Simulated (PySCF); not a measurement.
Al2(mu-H)2(F)4 (Al2F4H2), SMILES [AlH]([F])[F].[F][AlH][F] (of the two monomers; the molecule is their bridged dimer), neutral, multiplicity 1.

Coordinates come from a B3LYP-D3(BJ)/def2-SVP optimisation. The isomer is the one that the SMILES or the coordinates give; other isomers of the formula were not compared.

Two levels are set side by side: PBE/def2-TZVP (PySCF) and PBE0/def2-TZVP (PySCF). Same geometry, gas phase. Differences are taken from unrounded values.

```
quantity                       PBE0    PBE  PBE minus PBE0
---------------------------  ------  -----  --------------
orbital gap (eV)               8.77   6.32           -2.45
highest occupied level (eV)  -10.66  -9.10            1.56
lowest empty level (eV)       -1.89  -2.77           -0.89
mean polarisability (bohr³)    41.8   45.2             3.4
```

PBE's occupied levels lie high since its potential decays too fast outside the molecule; exact exchange lowers them and widens the gap. Loosely held outer electrons make PBE densities more polarisable. Differences between two approximate levels are no errors against the true value.

Rough cost on one machine, each run with all the roots and properties that it gave: PBE0 against PBE within a factor of 2.
